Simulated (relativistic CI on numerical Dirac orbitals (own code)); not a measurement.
**Np6+: M4,5 absorption edge**

Computed with this model: Dirac-Coulomb-Breit CI, KLI orbitals optimised for each configuration, QED by a radiative potential, valence Slater integrals scaled by 0.9, multiplet model of core-to-valence dipole absorption; configurations [Rn] 5f → [Ar] 3d9 4s2 4p6 4d10 4f14 5s2 5p6 5d10 5f2 6s2 6p6; 10 K; Lorentzian 1.8 eV and Gaussian 0.5 eV FWHM. Energies are those of the free ion, without screening or charge transfer. The branching ratio is the share of the lower-energy edge in the whole absorption, uncertain by about 0.02 where the edges overlap. S is read from ⟨S²⟩ = S(S + 1).

free ion: ground-state S = 0.50, centroid 3738.50 eV, branching ratio 0.650. Peaks (eV, height): 3675.0 (100), 3857.0 (49).

The statistical ratio of this edge is 3/5 = 0.600. Values above it arise where the holes sit mainly in the j = l + 1/2 valence subshell or the ground state has high spin; values below it where core-valence Coulomb terms move weight to the upper edge, as in nearly empty shells. At deep edges of heavy elements the radial integrals of the two core levels differ, which raises the baseline.

Strongest unbroadened transitions for free ion:

| Energy (eV) | Relative strength |
| --- | --- |
| 3672.66 | 5.9 |
| 3672.95 | 7.9 |
| 3673.61 | 17.6 |
| 3673.77 | 40.8 |
| 3674.27 | 20.0 |
| 3674.53 | 9.7 |
| 3674.83 | 9.1 |
| 3675.02 | 100.0 |
| 3675.16 | 39.6 |
| 3675.58 | 15.9 |
| 3855.91 | 24.1 |
| 3856.48 | 13.0 |
| 3856.58 | 11.6 |
| 3856.87 | 6.4 |
| 3857.22 | 9.6 |
| 3857.26 | 46.2 |
| 3858.65 | 6.3 |
| 3858.94 | 12.4 |
